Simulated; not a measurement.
Consider the ligand exchange at a Zn–S bond: `[ZnH][S][GaH2]` + `O[SiH3]` → `[SiH3][O][ZnH]` + `[SH][GaH2]`.

Computed with an electronic-structure code on PBE0-D4/def2-TZVP structures; ΔE is electronic, products minus reactants. CCSD(T)/CBS is the MP2 limit (def2-TZVPP, def2-QZVPP) plus CCSD(T) − MP2 in def2-TZVPP, frozen cores. DFT in def2-TZVPP. HSE06 is defined as in plane-wave codes. For Ga outer-core shells are correlated without core-valence functions, which leaves a few kJ/mol of doubt a bond. Scalar relativity is left out up to krypton.

```json
{"level": "r2SCAN0-D4", "ΔE (kJ/mol)": "36.2"}
{"level": "BHLYP-D4", "ΔE (kJ/mol)": "30.3"}
{"level": "ωB97M-V", "ΔE (kJ/mol)": "32.0"}
{"level": "HSE06", "ΔE (kJ/mol)": "38.3"}
```

(1) What does CCSD(T)/CBS give? (Best estimate.)

Largest T1 diagnostic among the species: 0.016.

Answers

(1) The program gave: +33.0 kJ/mol. The listed levels differ from it by 3.2, -2.7, -1.0, 5.3 kJ/mol.

From r2SCAN to r2SCAN0 (25 % exact exchange), in def2-TZVPP and without D4, ΔE moves by +3.3 kJ/mol. Leaving LDA and LC-ωPBE aside and taking each functional with its dispersion term where it has one, the values, not all of them listed here, spread over 16.7 kJ/mol, from CAM-B3LYP-D4 to HSE06-D4. At CCSD(T), def2-SVP lies −18.0 kJ/mol from the extrapolated value and def2-TZVPP −6.3 kJ/mol.

Wall times of runs on species here (5 to 7 atoms): CCSD(T)/def2-SVP single point (2 runs), 0.4 to 0.85 s each on 2 threads; PBE0-D4/def2-TZVP vibrational analysis (4 runs), 22 to 38 s each on 2 to 4 threads. The processor was Intel Xeon 6975P-C (where recorded). Some hosts were shared with other jobs. The program was a development build.
